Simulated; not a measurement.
C8H14HfO3, SMILES `C[O][Hf]1234([O]C)([O]C)[C@H]5[C@@H]1[C@@H]2[C@@H]3[C@H]54`, charge 0, multiplicity 1.

Question: Give a relaxed structure at PBE0-D4/def2-TZVP. (Estimate.)

Answer: The calculation gave: 
Z-matrix (Å, degrees):
```
Hf
C 1 2.540
C 1 2.539 2 53.5
C 1 2.541 2 32.2 3 -77.6
C 1 2.531 2 32.4 3 37.3
O 1 1.934 2 133.0 3 35.1
O 1 1.936 2 115.0 3 -111.6
O 1 1.934 2 86.3 3 143.0
C 1 2.537 2 53.5 3 -40.4
H 2 1.080 1 117.4 3 -159.7
H 3 1.080 1 117.3 2 159.8
H 4 1.080 1 117.5 2 -122.7
H 5 1.081 1 117.5 2 122.8
C 6 1.380 1 165.3 2 -25.9
C 7 1.381 1 160.8 2 30.8
C 8 1.380 1 163.6 2 -6.5
H 9 1.080 1 117.6 2 -159.6
H 14 1.097 6 110.9 1 121.3
H 14 1.099 6 111.4 1 1.2
H 14 1.097 6 110.9 1 -118.9
H 15 1.097 7 110.9 1 120.3
H 15 1.099 7 111.5 1 0.2
H 15 1.097 7 110.9 1 -119.9
H 16 1.097 8 110.9 1 -122.3
H 16 1.099 8 111.5 1 -2.2
H 16 1.097 8 110.9 1 117.9
```
This is one stationary point; other conformers may exist.

Wall-clock time of a run on this molecule (26 atoms): PBE0-D4/def2-TZVP relaxation, 66 s. It ran on one NVIDIA H100 GPU, with 11 threads of AMD EPYC 7R13. The host was shared with other jobs. The program was a development build.
